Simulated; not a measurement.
`[CH3][SnH]([F])[SiH3]` + H–F → `[F][SnH]([F])[SiH3]` + CH₄ at 500 K and 1 bar (ligand exchange at the Sn–C bond).

Program: an electronic-structure code. Geometries: PBE0-D4/def2-TZVP. ΔE: electronic, gas phase. CCSD(T)/CBS adds triple-zeta CCSD(T) − MP2 to the extrapolated MP2 energy (def2 sets, frozen cores). This one scheme is used for every species. Elements past krypton have def2 core potentials. For Sn outer-core shells are correlated without core-valence functions, which leaves a few kJ/mol of doubt a bond.

```tsv
species	CCSD(T)/CBS energy (Eh)	H − E (kJ/mol)	S (J/(mol·K))
`[CH3][SnH]([F])[SiH3]`	-645.19223	235.7	462.0
H–F	-100.39570	39.4	188.7
`[F][SnH]([F])[SiH3]`	-705.15468	139.2	429.1
CH₄	-40.46206	135.6	206.8
```

H − E and S are ideal-gas, rigid-rotor, harmonic terms from PBE0-D4/def2-TZVP, for one conformer and one mirror image of each species. 1 Eh = 2625.50 kJ/mol, R = 8.31446 J/(mol·K).

Question: By hand: ΔE, ΔH, ΔS and ΔG.

Answer: ΔE = (-705.15468) + (-40.46206) − (-645.19223) − (-100.39570) = -0.02881 Eh = -75.6 kJ/mol. Δ(H − E) = 139.2 + 135.6 − 235.7 − 39.4 = -0.3, so ΔH = -75.9 kJ/mol. ΔS = 429.1 + 206.8 − 462.0 − 188.7 = -14.8 J/(mol·K). ΔG = -75.9 − 500 × (-14.8)/1000 = -68.5 kJ/mol.

Question: By hand: the equilibrium constant, and the temperature at which ΔG would vanish if ΔH and ΔS stayed fixed.

Answer: log₁₀ K = −ΔG/(RT ln 10) = 7.2. ΔG = 0 at ΔH/ΔS = 5128 K, far beyond where these terms or the molecules hold.

The number of gas molecules stays the same, so ΔS is small and ΔH decides. A doubt of 5 kJ/mol in ΔE shifts log₁₀ K by 0.5 here. Other conformers and mirror images would add mixing entropy, several J/(mol·K) or more a flexible species. Modes under 60 cm⁻¹, often nearly free rotors, make the harmonic entropy too high. These are equilibria of isolated gas molecules and say nothing of rates. Largest T1 diagnostic: 0.014 (customary marks: 0.02 for closed shells, 0.045 for open ones).

Wall-clock times of runs on species here (2 to 11 atoms): PBE0-D4/def2-TZVP relaxation (4 runs), 0.76 to 41 s each; PBE0-D4/def2-TZVP vibrational analysis (4 runs), 1.2 s to 2.2 min each. They ran on 2 to 4 threads of AMD EPYC 7B13 or Intel Xeon Platinum 8175M (where recorded). Some hosts were shared, and the program was a development build.
